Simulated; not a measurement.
Values are calculated unless marked as measured or tabulated.
Mean orbital radii <r> (bohr) of the francium ion Fr+, [Rn], at several levels of relativity; Dirac values are averaged over j with weights 2j + 1. Spin-unpolarised spherical Kohn-Sham, PBE, point nucleus unless stated (finite: rms radius 5.6951 fm), a radial shooting solver on a logarithmic mesh with Libxc functionals. A level marked "c x" has the speed of light scaled by that factor and shares open shells by 2j + 1; other Dirac levels either fill j = l - 1/2 first or share by 2j + 1.

| shell | non-rel. | scalar-rel. | Dirac, low j first | Dirac, c x 2 | change of magnitude, last against first (%) |
|---|---|---|---|---|---|
| 3s | 0.1825 | 0.1604 | 0.1598 | 0.1772 | -2.88 |
| 3p | 0.1733 | 0.1635 | 0.1621 | 0.1707 | -1.55 |
| 3d | 0.1506 | 0.1484 | 0.1484 | 0.1500 | -0.39 |
| 4s | 0.3940 | 0.3501 | 0.3499 | 0.3838 | -2.59 |
| 4p | 0.3949 | 0.3751 | 0.3731 | 0.3897 | -1.32 |
| 4d | 0.3944 | 0.3914 | 0.3916 | 0.3936 | -0.21 |
| 4f | 0.3897 | 0.3972 | 0.3977 | 0.3914 | +0.45 |
| 5s | 0.8397 | 0.7497 | 0.7505 | 0.8192 | -2.43 |
| 5p | 0.8851 | 0.8475 | 0.8444 | 0.8754 | -1.10 |
| 5d | 1.021 | 1.034 | 1.036 | 1.024 | +0.28 |
| 6s | 1.981 | 1.760 | 1.764 | 1.932 | -2.45 |
| 6p | 2.292 | 2.236 | 2.230 | 2.277 | -0.66 |

Run times: 4 timed runs behind this took 0.13 to 0.21 s of wall time each, on one thread (processor not recorded).
